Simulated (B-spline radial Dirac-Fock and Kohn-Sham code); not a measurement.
# X-ray scattering factor of Sg⁶⁸⁺

System: Sg⁶⁸⁺, configuration 1s2 2s2 2p6 3s2 3p6 3d10 4s2 4p6 4d2 (predicted ground configuration).

Input file task.json (cfg lists n, l and occupation; rrms is the nuclear radius in fm):

```json
{"items": [{
  "Z": 106,
  "q": 68,
  "cfg": [[1, 0, 2], [2, 0, 2], [2, 1, 6], [3, 0, 2], [3, 1, 6], [3, 2, 10], [4, 0, 2], [4, 1, 6], [4, 2, 2]],
  "A": 269,
  "rrms": 5.9666,
  "do": ["scatter"],
  "s": [0.0, 0.08, 0.09, 0.11, 0.14, 0.17, 0.21, 0.26, 0.32, 0.39, 0.48, 0.59, 0.73, 0.89, 1.1, 1.35, 1.66, 2.04, 2.5, 3.07, 3.77, 4.64, 5.7],
  "pz": [0, 0.1, 0.2, 0.3, 0.4, 0.5, 0.6, 0.8, 1.0, 1.2, 1.4, 1.6, 1.8, 2.0, 2.5, 3.0, 4.0, 5.0, 7.0, 10.0, 15.0, 20.0, 30.0, 40.0, 60.0, 100.0],
  "hv_scatter": [2000, 5000, 8047.8, 10000, 20000, 100000, 200000, 500000]
}]}
```

Run with: `python xray_run.py task.json out`

The computed values come from a B-spline atomic structure program: relativistic Hartree-Fock (Dirac-Fock) wave functions, averaged over the configuration. f₀ is the Fourier transform of the spherical electron density, S the Waller-Hartree incoherent function, and s = sin θ/λ.

```
s (Å⁻¹)      f₀       S
      0  38.000   0.000
   0.08  37.953   0.045
   0.09  37.941   0.057
   0.11  37.911   0.084
   0.14  37.857   0.136
   0.17  37.789   0.200
   0.21  37.679   0.305
   0.26  37.510   0.464
   0.32  37.261   0.695
   0.39  36.912   1.017
   0.48  36.373   1.507
   0.59  35.589   2.203
   0.73  34.418   3.209
   0.89  32.892   4.466
    1.1  30.688   6.192
   1.35  27.946   8.234
   1.66  24.649  10.629
   2.04  21.100  13.292
    2.5  17.723  16.080
   3.07  14.687  18.873
   3.77  11.931  21.553
   4.64   9.246  24.269
    5.7   6.954  26.991
```

f₀ starts at the number of electrons, 38, and has fallen to half at s ≈ 2.33 Å⁻¹. The sum of ⟨r²⟩ over the electrons is 0.9958 bohr².
